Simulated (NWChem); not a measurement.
System: GaH2SClF2; SMILES of its parts S.[F][Ga]([F])[Cl]

```xyz
7

Ga     0.4319     0.2068    -0.0201
F      1.6172     0.1254     1.2825
F      0.9836    -0.3422    -1.6185
Cl    -1.0950     1.7346     0.0211
S     -0.9711    -1.9084     0.2776
H     -2.0731    -1.2265    -0.1522
H     -0.5686    -2.1841    -0.9997
```
Atoms are numbered in this order, from 1.

Program: NWChem. All runs use the structure optimised with PBE-D3(BJ)/def2-SVP. Level BLYP/def2-SVP: single points from the atomic guess with DIIS by default; each run changes one setting, and all converged runs end within 0.3 mHa of each other. NWChem's automatic level shift, which a small gap switches on, acted in some of these runs.

### Question
Which setting needs the most SCF iterations, or fails (DIIS on 3 Fock matrices; DIIS on 20 Fock matrices; defaults; core-Hamiltonian guess; level shift of 0.5 Ha throughout)?

### Answer
core-Hamiltonian guess, with 27 against 10 for the defaults.
| setting | SCF iterations |
|---|---|
| defaults | 10 |
| DIIS on 20 Fock matrices | 9 |
| core-Hamiltonian guess | 27 |
| level shift of 0.5 Ha throughout | 15 |
| DIIS on 3 Fock matrices | 11 |
